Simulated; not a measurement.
A short molecular-dynamics run on C$_{2}$H$_{5}$FSn.

```yaml
crystal:
  periodic: [false, false, false]
  atoms:
    - {symbol: F, position_ang: [-1.650173, -0.796377, 0.850025]}
    - {symbol: C, position_ang: [-0.557514, -0.054811, 0.809490]}
    - {symbol: C, position_ang: [-0.468989, 1.005082, -0.015076]}
    - {symbol: Sn, position_ang: [0.935193, -0.497367, -1.538433]}
    - {symbol: H, position_ang: [0.199356, -0.361792, 1.521337]}
    - {symbol: H, position_ang: [-1.315998, 1.306008, -0.617745]}
    - {symbol: H, position_ang: [0.357944, 1.691836, 0.109873]}
    - {symbol: H, position_ang: [0.337074, -1.976701, -0.779428]}
    - {symbol: H, position_ang: [2.251606, -0.362179, -0.357141]}
basis:
  gaussian: {orbitals: def2-SVP}
hamiltonian: {xc: {name: BLYP}}
md: {timestep: 1 fs, n_steps: 20, ensemble: nvt_nose_hoover, temperature: 700, initial_velocities: maxwell_boltzmann, seed: 188}
```

```sh
$ dft run in.yaml --threads 4 --pin off --events-out ev --progress --plain --max-ram 10444MiB
```

```tsv
step	time (fs)	potential energy (eV)	kinetic (eV)	T (K)	conserved (eV)
0	0.0	-10695.4104	0.6334	700	-10694.7770
1	1.0	-10695.3950	0.6184	683	-10694.7766
2	2.0	-10695.3371	0.5616	621	-10694.7754
3	3.0	-10695.2546	0.4807	531	-10694.7739
4	4.0	-10695.1709	0.3982	440	-10694.7727
5	5.0	-10695.1036	0.3312	366	-10694.7726
6	6.0	-10695.0554	0.2824	312	-10694.7732
7	7.0	-10695.0165	0.2431	269	-10694.7738
8	8.0	-10694.9784	0.2054	227	-10694.7734
9	9.0	-10694.9457	0.1736	192	-10694.7725
10	10.0	-10694.9305	0.1588	175	-10694.7723
11	11.0	-10694.9358	0.1636	181	-10694.7729
12	12.0	-10694.9528	0.1803	199	-10694.7735
13	13.0	-10694.9739	0.2016	223	-10694.7734
14	14.0	-10694.9994	0.2278	252	-10694.7730
15	15.0	-10695.0357	0.2647	293	-10694.7728
16	16.0	-10695.0864	0.3155	349	-10694.7732
17	17.0	-10695.1454	0.3741	413	-10694.7741
18	18.0	-10695.1988	0.4275	472	-10694.7749
19	19.0	-10695.2354	0.4649	514	-10694.7749
20	20.0	-10695.2544	0.4851	536	-10694.7747
```

Velocities are drawn at the set temperature; a run this short doesn't reach equilibrium.

Frames (Å, forces in eV/Å):

```xyz
9
time=0.0 fs
F    -1.650   -0.796    0.850   -0.699   -0.509    0.099
C    -0.558   -0.055    0.809   -0.086   -0.334    0.460
C    -0.469    1.005   -0.015    0.180    0.563   -0.436
Sn    0.935   -0.497   -1.538    0.075    0.143   -0.680
H     0.199   -0.362    1.521    0.438   -0.147    0.426
H    -1.316    1.306   -0.618   -0.468    0.183   -0.293
H     0.358    1.692    0.110    0.376    0.408    0.062
H     0.337   -1.977   -0.779   -0.107   -0.313    0.134
H     2.252   -0.362   -0.357    0.291    0.006    0.226
9
time=1.0 fs
F    -1.656   -0.801    0.850    0.025   -0.067   -0.036
C    -0.537   -0.053    0.801   -0.932   -1.039    0.972
C    -0.473    1.011   -0.014    0.896    0.916   -0.344
Sn    0.934   -0.498   -1.538    0.296    0.371   -0.642
H     0.183   -0.366    1.560    0.331    0.060    0.068
H    -1.299    1.312   -0.636   -0.669    0.166   -0.336
H     0.359    1.711    0.122    0.058    0.122   -0.021
H     0.352   -1.958   -0.783   -0.218   -0.533    0.236
H     2.240   -0.357   -0.327    0.214    0.003    0.103
9
time=2.0 fs
F    -1.662   -0.806    0.850    0.617    0.273   -0.160
C    -0.518   -0.053    0.793   -1.529   -1.577    1.507
C    -0.475    1.018   -0.014    1.319    1.244   -0.350
Sn    0.934   -0.498   -1.538    0.505    0.560   -0.569
H     0.170   -0.369    1.600    0.146    0.283   -0.388
H    -1.288    1.320   -0.657   -0.634    0.079   -0.219
H     0.360    1.731    0.134   -0.242   -0.149   -0.105
H     0.365   -1.944   -0.784   -0.308   -0.709    0.318
H     2.231   -0.352   -0.295    0.126   -0.004   -0.034
9
time=3.0 fs
F    -1.668   -0.811    0.850    1.089    0.524   -0.264
C    -0.500   -0.053    0.786   -2.005   -1.861    1.891
C    -0.477    1.026   -0.013    1.399    1.410   -0.432
Sn    0.933   -0.498   -1.538    0.673    0.673   -0.456
H     0.158   -0.370    1.636    0.005    0.455   -0.796
H    -1.283    1.328   -0.681   -0.410   -0.062    0.040
H     0.359    1.750    0.144   -0.428   -0.324   -0.173
H     0.375   -1.937   -0.782   -0.364   -0.803    0.362
H     2.223   -0.347   -0.264    0.042   -0.012   -0.170
9
time=4.0 fs
F    -1.673   -0.815    0.850    1.459    0.704   -0.344
C    -0.484   -0.055    0.781   -2.443   -1.855    2.004
C    -0.478    1.035   -0.013    1.224    1.316   -0.510
Sn    0.932   -0.499   -1.538    0.783    0.690   -0.300
H     0.146   -0.366    1.664   -0.032    0.538   -1.048
H    -1.283    1.336   -0.704   -0.119   -0.210    0.351
H     0.353    1.766    0.154   -0.463   -0.367   -0.213
H     0.382   -1.938   -0.777   -0.378   -0.795    0.355
H     2.216   -0.343   -0.235   -0.031   -0.022   -0.296
9
time=5.0 fs
F    -1.678   -0.820    0.849    1.747    0.830   -0.398
C    -0.469   -0.059    0.777   -2.880   -1.575    1.807
C    -0.478    1.045   -0.014    0.914    0.925   -0.504
Sn    0.932   -0.499   -1.537    0.830    0.611   -0.108
H     0.134   -0.358    1.683    0.046    0.520   -1.088
H    -1.283    1.342   -0.723    0.122   -0.320    0.614
H     0.344    1.779    0.161   -0.343   -0.274   -0.218
H     0.385   -1.946   -0.768   -0.351   -0.686    0.299
H     2.208   -0.338   -0.208   -0.087   -0.031   -0.402
9
time=6.0 fs
F    -1.681   -0.823    0.849    1.971    0.917   -0.429
C    -0.457   -0.064    0.775   -3.321   -1.085    1.322
C    -0.477    1.056   -0.014    0.570    0.277   -0.383
Sn    0.931   -0.499   -1.537    0.822    0.457    0.101
H     0.122   -0.344    1.690    0.227    0.411   -0.901
H    -1.282    1.345   -0.737    0.247   -0.368    0.760
H     0.331    1.788    0.166   -0.102   -0.071   -0.190
H     0.384   -1.961   -0.757   -0.294   -0.498    0.204
H     2.199   -0.334   -0.186   -0.121   -0.039   -0.484
9
time=7.0 fs
F    -1.684   -0.827    0.848    2.144    0.976   -0.439
C    -0.447   -0.070    0.774   -3.746   -0.474    0.630
C    -0.475    1.067   -0.015    0.286   -0.518   -0.146
Sn    0.931   -0.499   -1.537    0.771    0.264    0.306
H     0.113   -0.326    1.690    0.478    0.236   -0.524
H    -1.279    1.344   -0.744    0.228   -0.349    0.761
H     0.317    1.798    0.169    0.194    0.180   -0.137
H     0.381   -1.980   -0.743   -0.220   -0.269    0.089
H     2.190   -0.330   -0.168   -0.135   -0.046   -0.540
9
time=8.0 fs
F    -1.686   -0.829    0.847    2.275    1.016   -0.430
C    -0.441   -0.076    0.773   -4.094    0.153   -0.115
C    -0.473    1.077   -0.017    0.156   -1.301    0.189
Sn    0.931   -0.499   -1.537    0.693    0.063    0.484
H     0.108   -0.306    1.684    0.731    0.040   -0.066
H    -1.274    1.340   -0.743    0.069   -0.269    0.617
H     0.305    1.808    0.171    0.439    0.382   -0.083
H     0.376   -2.003   -0.729   -0.142   -0.033   -0.028
H     2.179   -0.326   -0.155   -0.126   -0.052   -0.568
9
time=9.0 fs
F    -1.686   -0.832    0.846    2.364    1.042   -0.409
C    -0.437   -0.082    0.772   -4.261    0.698   -0.690
C    -0.472    1.087   -0.018    0.245   -1.912    0.591
Sn    0.930   -0.499   -1.537    0.599   -0.120    0.617
H     0.110   -0.286    1.678    0.883   -0.123    0.283
H    -1.268    1.333   -0.736   -0.193   -0.147    0.363
H     0.297    1.823    0.172    0.530    0.436   -0.053
H     0.369   -2.025   -0.714   -0.070    0.183   -0.134
H     2.166   -0.323   -0.147   -0.097   -0.056   -0.568
9
time=10.0 fs
F    -1.685   -0.833    0.844    2.411    1.055   -0.380
C    -0.438   -0.087    0.771   -4.144    1.102   -0.894
C    -0.469    1.095   -0.018    0.508   -2.254    0.984
Sn    0.930   -0.499   -1.537    0.496   -0.274    0.694
H     0.120   -0.267    1.674    0.833   -0.220    0.343
H    -1.264    1.325   -0.726   -0.478   -0.013    0.077
H     0.294    1.841    0.172    0.429    0.299   -0.061
H     0.362   -2.046   -0.702   -0.009    0.363   -0.221
H     2.153   -0.321   -0.145   -0.046   -0.058   -0.540
9
time=11.0 fs
F    -1.683   -0.834    0.843    2.408    1.055   -0.348
C    -0.441   -0.092    0.769   -3.722    1.374   -0.698
C    -0.467    1.101   -0.018    0.774   -2.333    1.251
Sn    0.930   -0.499   -1.536    0.386   -0.392    0.709
H     0.139   -0.250    1.673    0.564   -0.263    0.086
H    -1.264    1.317   -0.715   -0.666    0.097   -0.131
H     0.296    1.863    0.172    0.193    0.019   -0.098
H     0.355   -2.063   -0.691    0.040    0.501   -0.286
H     2.139   -0.319   -0.148    0.024   -0.058   -0.484
9
time=12.0 fs
F    -1.680   -0.835    0.841    2.347    1.036   -0.316
C    -0.448   -0.095    0.766   -3.080    1.560   -0.263
C    -0.464    1.105   -0.017    0.841   -2.228    1.287
Sn    0.930   -0.499   -1.536    0.271   -0.475    0.665
H     0.163   -0.235    1.674    0.160   -0.290   -0.335
H    -1.271    1.310   -0.705   -0.652    0.159   -0.171
H     0.299    1.885    0.171   -0.073   -0.302   -0.137
H     0.347   -2.076   -0.683    0.075    0.594   -0.329
H     2.126   -0.318   -0.156    0.112   -0.054   -0.400
9
time=13.0 fs
F    -1.675   -0.835    0.839    2.221    0.991   -0.286
C    -0.457   -0.097    0.764   -2.347    1.703    0.196
C    -0.460    1.108   -0.015    0.608   -2.042    1.079
Sn    0.930   -0.500   -1.536    0.154   -0.525    0.567
H     0.188   -0.223    1.671   -0.252   -0.329   -0.721
H    -1.284    1.304   -0.697   -0.422    0.171   -0.039
H     0.301    1.903    0.169   -0.274   -0.568   -0.154
H     0.341   -2.082   -0.678    0.099    0.646   -0.351
H     2.113   -0.317   -0.168    0.213   -0.047   -0.292
9
time=14.0 fs
F    -1.670   -0.835    0.837    2.026    0.916   -0.257
C    -0.467   -0.098    0.761   -1.627    1.826    0.538
C    -0.456    1.109   -0.012    0.125   -1.867    0.713
Sn    0.929   -0.500   -1.535    0.037   -0.541    0.424
H     0.211   -0.215    1.661   -0.571   -0.387   -0.943
H    -1.301    1.300   -0.690   -0.066    0.154    0.182
H     0.301    1.917    0.165   -0.358   -0.721   -0.139
H     0.336   -2.083   -0.676    0.110    0.658   -0.354
H     2.103   -0.316   -0.182    0.323   -0.038   -0.165
9
time=15.0 fs
F    -1.663   -0.834    0.834    1.758    0.802   -0.230
C    -0.480   -0.098    0.759   -0.981    1.934    0.706
C    -0.452    1.108   -0.008   -0.484   -1.755    0.304
Sn    0.929   -0.500   -1.535   -0.070   -0.523    0.251
H     0.229   -0.210    1.643   -0.740   -0.460   -0.957
H    -1.319    1.297   -0.680    0.287    0.134    0.384
H     0.297    1.923    0.160   -0.310   -0.734   -0.091
H     0.331   -2.077   -0.678    0.109    0.629   -0.337
H     2.096   -0.316   -0.198    0.431   -0.026   -0.030
9
time=16.0 fs
F    -1.655   -0.833    0.832    1.413    0.647   -0.205
C    -0.493   -0.095    0.757   -0.442    2.022    0.698
C    -0.448    1.106   -0.004   -1.097   -1.719   -0.060
Sn    0.929   -0.500   -1.534   -0.155   -0.469    0.062
H     0.240   -0.209    1.615   -0.732   -0.542   -0.765
H    -1.334    1.296   -0.667    0.534    0.128    0.490
H     0.291    1.923    0.154   -0.141   -0.613   -0.016
H     0.328   -2.066   -0.684    0.095    0.560   -0.301
H     2.093   -0.317   -0.214    0.525   -0.015    0.098
9
time=17.0 fs
F    -1.647   -0.831    0.829    0.995    0.451   -0.185
C    -0.506   -0.092    0.756   -0.026    2.076    0.546
C    -0.445    1.103    0.000   -1.610   -1.719   -0.334
Sn    0.929   -0.501   -1.534   -0.203   -0.374   -0.125
H     0.243   -0.214    1.580   -0.541   -0.628   -0.398
H    -1.344    1.295   -0.650    0.618    0.144    0.469
H     0.283    1.916    0.148    0.110   -0.393    0.072
H     0.326   -2.049   -0.692    0.068    0.450   -0.244
H     2.095   -0.317   -0.230    0.590   -0.005    0.201
9
time=18.0 fs
F    -1.638   -0.829    0.827    0.509    0.216   -0.170
C    -0.519   -0.086    0.755    0.281    2.071    0.326
C    -0.443    1.098    0.003   -1.927   -1.673   -0.503
Sn    0.929   -0.501   -1.533   -0.198   -0.237   -0.297
H     0.242   -0.225    1.540   -0.200   -0.709    0.072
H    -1.348    1.297   -0.627    0.521    0.186    0.322
H     0.276    1.906    0.143    0.374   -0.150    0.155
H     0.324   -2.027   -0.702    0.027    0.298   -0.167
H     2.102   -0.317   -0.243    0.612   -0.001    0.263
9
time=19.0 fs
F    -1.629   -0.827    0.824   -0.030   -0.046   -0.163
C    -0.532   -0.079    0.755    0.560    1.962    0.175
C    -0.442    1.092    0.007   -1.963   -1.467   -0.572
Sn    0.929   -0.502   -1.533   -0.132   -0.059   -0.444
H     0.238   -0.242    1.502    0.186   -0.766    0.512
H    -1.347    1.300   -0.602    0.260    0.254    0.071
H     0.273    1.895    0.139    0.562    0.018    0.215
H     0.323   -2.003   -0.714   -0.028    0.107   -0.070
H     2.115   -0.318   -0.254    0.585   -0.004    0.276
9
time=20.0 fs
F    -1.620   -0.825    0.821   -0.602   -0.320   -0.163
C    -0.545   -0.070    0.755    0.946    1.680    0.262
C    -0.444    1.084    0.009   -1.697   -1.009   -0.586
Sn    0.928   -0.502   -1.532   -0.006    0.151   -0.562
H     0.236   -0.267    1.468    0.442   -0.753    0.757
H    -1.344    1.305   -0.576   -0.103    0.340   -0.229
H     0.275    1.883    0.137    0.604    0.037    0.239
H     0.321   -1.978   -0.726   -0.093   -0.113    0.041
H     2.134   -0.318   -0.262    0.508   -0.014    0.241
```

Hardware: 4 threads of an Arm Neoverse V2 on a shared host. Wall time 16 s, peak host memory 0.39 GiB.
